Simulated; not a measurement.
Neutral flerovium, configuration [Rn] 5f13 6d10 7s1 7p4 (a chosen configuration; the ground configuration is not known). Method: scalar-relativistic Kohn-Sham, PBE, spin-unpolarised, spherical densities, finite nucleus; Fermi nuclear charge, rms radius 6.1 fm (estimated from 0.836 A^(1/3) + 0.57 fm); computed with a radial shooting solver on a logarithmic mesh with Libxc functionals.

Normalised radial functions P(r) = r R(r), r in bohr:

```
   r/bohr * 6p, o 7p (the largest magnitude, 1.15, reaches the edge; | marks zero, & curves that meet)
  0.00115                             &
 0.001858                             &
 0.003003                             o*
 0.004853                             o *
 0.007842                             |o *
  0.01267                             |o   *
  0.02048                             | o   *
   0.0331                             |o  *
  0.05349                          * o|
  0.08576                     *     o |
   0.1386                             |o  *
    0.224                             |  o     *
    0.362                *        o   |
    0.585                            *o
   0.9453                             |      o                   *
    1.528                        o    |              *
    2.469              o              | *
     3.99                   o         *
    6.448                          o  *
    10.42                             &
```

6p: eigenvalue -86.804 eV, 4 radial nodes at r = 0.0442, 0.125, 0.279, 0.593 bohr, <r> = 1.09 bohr, 90 % of the charge inside 1.54 bohr. 7p: eigenvalue -4.992 eV, 5 radial nodes at r = 0.0441, 0.125, 0.277, 0.576, 1.30 bohr, <r> = 3.17 bohr, 90 % of the charge inside 4.73 bohr.

Run time: the run behind this took 0.25 s on one thread (processor not recorded).
